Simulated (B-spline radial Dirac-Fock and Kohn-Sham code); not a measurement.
Pa⁵⁺: non-radiative channels of the 4p1/2 vacancy

System: the Pa⁵⁺ ion, configuration [Xe] 4f14 5d10 6s2 6p6, inside a Watson sphere of charge -5 and radius 1.8 Å (a model of the Madelung potential; inside it an electron's potential energy is raised by 40.0 eV).

Level of theory: a relativistic independent-particle model: LDA orbitals of the hole state, radiative multipoles to third order, Auger rates from the Coulomb interaction with a continuum orbital, Dirac-Fock energies; an atomic code on a B-spline grid. Kinetic energies are configuration averages from the vacuum level; the two-hole energies are estimated from single-hole states.

| transition | kinetic energy (eV) | width (meV) | share (%) |
| --- | --- | --- | --- |
| N2-N4N6 | 45.81 | 1210 | 9.3 |
| N2-N4N7 | 52.46 | 2990 | 23.0 |
| N2-N3O4 | 69.91 | 238 | 1.8 |
| N2-N3O5 | 78.13 | 370 | 2.8 |
| N2-N5N6 | 83.05 | 714 | 5.5 |
| N2-N5N7 | 95.46 | 192 | 1.5 |
| N2-N4O1 | 111.3 | 744 | 5.7 |
| N2-N5O1 | 151.4 | 114 | 0.9 |
| N2-N4O2 | 177.3 | 597 | 4.6 |
| N2-N5O2 | 217.0 | 485 | 3.7 |
| N2-N4O3 | 229.3 | 757 | 5.8 |
| N2-N5O3 | 269.6 | 103 | 0.8 |
| N2-N4O4 | 330.9 | 418 | 3.2 |
| N2-N4O5 | 338.5 | 627 | 4.8 |
| N2-N4P1 | 394.8 | 158 | 1.2 |
| N2-N4P2 | 418.4 | 111 | 0.9 |
| N2-N4P3 | 429.8 | 146 | 1.1 |
| N2-N6N7 | 436.0 | 220 | 1.7 |
| N2-N6O1 | 495.5 | 102 | 0.8 |
| N2-N6O2 | 561.4 | 399 | 3.1 |
| N2-N7O2 | 571.2 | 613 | 4.7 |
| N2-N6O4 | 714.8 | 119 | 0.9 |
| N2-N6O5 | 722.7 | 102 | 0.8 |
| N2-N7O4 | 724.6 | 256 | 2.0 |

Coster-Kronig rates are the weakest part of this model and often come out 1.5 to 2.5 times too large. Super-Coster-Kronig decay this fast strains the one-particle picture, and such widths tend to come out too large. The listed channels hold 91 % of the non-radiative rate. Summed by principal shells, of 13.0 eV in all: NNO 48.5 %, NNN 41.4 %, NNP 6.7 %, NOO 2.8 %, NOP 0.6 %.

Values without a named source are computed, but for edge energies of neutral atoms, which are taken from tables.
